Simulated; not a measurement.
The numbers below are computed, except where a source is named.
Hf3+, configuration [Xe] 4f14 5f1 (not the ground configuration).

Code: a radial shooting solver on a logarithmic mesh with Libxc functionals. Model: scalar-relativistic Kohn-Sham, BLYP, spin-unpolarised, spherical densities, finite nucleus; Fermi nuclear charge, rms radius 5.347 fm.

Energy parts (eV):
part                       energy
total                  -410205.57
kinetic                 449327.58
electron-nucleus      -1009510.56
Hartree                 158343.99
exchange-correlation     -8366.58

Orbitals (lengths in bohr, moments of r in powers of bohr; <r^-3> diverges for s and p1/2):
orbital  occ.  eigenvalue (eV)      <r>  <r^-3>
1s          2        -65306.24  0.01899       -
2s          2        -11197.47  0.08038       -
2p          6        -9838.825  0.07172   17780
3s          2        -2577.036   0.2087       -
3p          6        -2170.997   0.2085    3923
3d         10        -1689.734   0.1890   510.2
4s          2        -545.7730   0.4683       -
4p          6        -412.5434   0.4977   899.8
4d         10        -240.2270   0.5353   99.19
5s          2        -100.3421    1.125       -
5p          6         -68.2640    1.309   124.9
4f         14         -50.3649   0.6703   15.63
5f          1         -11.7182    4.156  0.2674

The highest occupied level is 5f at -11.718 eV. Summed over all electrons, <r^2> = 48.45 bohr^2, which gives a Langevin (diamagnetic) susceptibility term of -38.4 x 10^-6 cm^3/mol. The electron density at the nucleus is 1.283e+06 e/bohr^3 (large components only). The density falls to 0.001 e/bohr^3 at r = 4.43 bohr.

The calculation behind this needed 0.2 s of wall time on one thread of Arm Neoverse N1. The host was shared with other jobs, which can slow a run.
